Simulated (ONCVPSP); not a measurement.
# Logarithmic derivatives: mercury (Hg), ONCV

```json
{
  "Element": "Hg",
  "Generator": "ONCVPSP 4.0.1",
  "Type": "optimised norm-conserving Vanderbilt (ONCV)",
  "Functional": "PBE",
  "Relativity": "scalar-relativistic",
  "Frozen core": "[Kr] 4d10 4f14 5s2",
  "Valence charge": "18",
  "Reference configuration": "5p6 5d10 6s1.75 6p0.25",
  "Partial waves": "6s: rc 2.35 bohr, ncon 4, nbas 7, qcut 2.2 1/bohr, 2 projectors, debl 3.5 Ha; 5p+6p: rc 1.60 bohr, ncon 4, nbas 8, qcut 10.2 1/bohr, 2 projectors; 5d: rc 1.60 bohr, ncon 4, nbas 9, qcut 8.4 1/bohr, local",
  "Local potential": "the d channel",
  "Core correction": "none"
}
```

The phase is arctan(r·R′/R) of the radial function R(r), unwrapped; energies in Ha, scanned from -4 to 5 Ha. A pole is an energy at which the radial function vanishes at the test radius. The pseudo phase is shifted by a multiple of π to meet the all-electron one at the reference energy, and phase errors are pseudo minus all-electron; the curves can meet again beyond the range given. Levels narrower than the energy grid can be missing from the lists of poles.

```json
{"channel": "s", "radius (bohr)": "2.38", "reference energy (Ha)": "-0.27", "poles, all-electron": "1.03", "poles, pseudo": "0.35, 1.05", "unbroken range about the reference energy with phases within 0.05 rad": "below 0.3", "phase error 1 Ha above the reference energy (rad)": "-3.136"}
{"channel": "p", "radius (bohr)": "1.62", "reference energy (Ha)": "-0.05", "poles, all-electron": "-1.90", "poles, pseudo": "-1.90", "unbroken range about the reference energy with phases within 0.05 rad": "the whole range", "phase error 1 Ha above the reference energy (rad)": "-0.000"}
{"channel": "d", "radius (bohr)": "1.62", "reference energy (Ha)": "-0.38", "poles, all-electron": "1.03", "poles, pseudo": "1.00", "unbroken range about the reference energy with phases within 0.05 rad": "below 3.2", "phase error 1 Ha above the reference energy (rad)": "-0.002"}
```

Note: no bound ghost flagged; GHOST(+) flagged for s at 9.9 eV.

Phases in the s channel:

```tsv
E (Ha)	all-electron	pseudo
-3.98	1.383	1.377
-3.50	1.361	1.357
-3.02	1.335	1.332
-2.54	1.298	1.295
-2.06	1.241	1.238
-1.58	1.137	1.133
-1.10	0.885	0.879
-0.62	-0.026	-0.032
-0.14	-1.095	-1.096
0.34	-1.401	-1.465
0.82	-1.530	-4.668
1.30	-1.615	-4.754
1.78	-1.693	-4.833
2.26	-1.798	-4.939
2.74	-2.018	-5.159
3.22	-2.884	-6.025
3.70	-4.134	-7.276
4.18	-4.438	-7.580
4.66	-4.550	-7.693
```

The ONCVPSP run behind this took 4.7 s on one thread (processor not recorded).
